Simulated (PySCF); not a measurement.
The geometry has D11h symmetry (within 0.05 Å) and had no frequency check at the DFT level, so a distortion to lower symmetry isn't ruled out.

Delta-SCF ions had no search for a lower state. Excitations are Tamm–Dancoff values on a coarser integration grid. The basis has no diffuse functions, so Rydberg states are missing or too high.

cyclo[22]carbon `c1c#cc#cc#cc#cc#cc#cc#cc#cc#cc#cc#1` (charge 0, multiplicity 1)

All values below come from CAM-B3LYP-D3(BJ)/def2-SVP run with PySCF 2.14.0.

```yaml
HOMO: -7.78 eV
dipole_moment: 0.00 D
LUMO: -2.45 eV
HOMO–LUMO gap: 5.33 eV
S1 excitation (TDA): 2.44 eV
S1 oscillator strength: 0.000
vertical ionisation energy (Delta-SCF): 8.13 eV
vertical electron affinity (Delta-SCF): 2.08 eV
total_energy: -836.5612 Ha
cost: about 50 core-minutes (a rough figure)
```

Bond lengths (Å): C1–C2 1.229, C1–C22 1.356, C2–C3 1.356, C3–C4 1.229, C4–C5 1.356, C5–C6 1.229, C6–C7 1.356, C7–C8 1.229, C8–C9 1.356, C9–C10 1.229, C10–C11 1.356, C11–C12 1.229, C12–C13 1.356, C13–C14 1.229, C14–C15 1.356, C15–C16 1.229, C16–C17 1.356, C17–C18 1.229, C18–C19 1.356, C19–C20 1.229, C20–C21 1.356, C21–C22 1.229. Angles (°): C2–C1–C22 165.1, C1–C2–C3 162.2, C2–C3–C4 165.1, C3–C4–C5 162.2, C4–C5–C6 165.1, C5–C6–C7 162.2, C6–C7–C8 165.1, C7–C8–C9 162.2, C8–C9–C10 165.1, C9–C10–C11 162.1, C10–C11–C12 165.1, C11–C12–C13 162.1, C12–C13–C14 165.1, C13–C14–C15 162.1, C14–C15–C16 165.1, C15–C16–C17 162.1, C16–C17–C18 165.1, C17–C18–C19 162.2, C18–C19–C20 165.1, C19–C20–C21 162.2, C20–C21–C22 165.1, C1–C22–C21 162.2.
Charge 0, spin multiplicity 1.
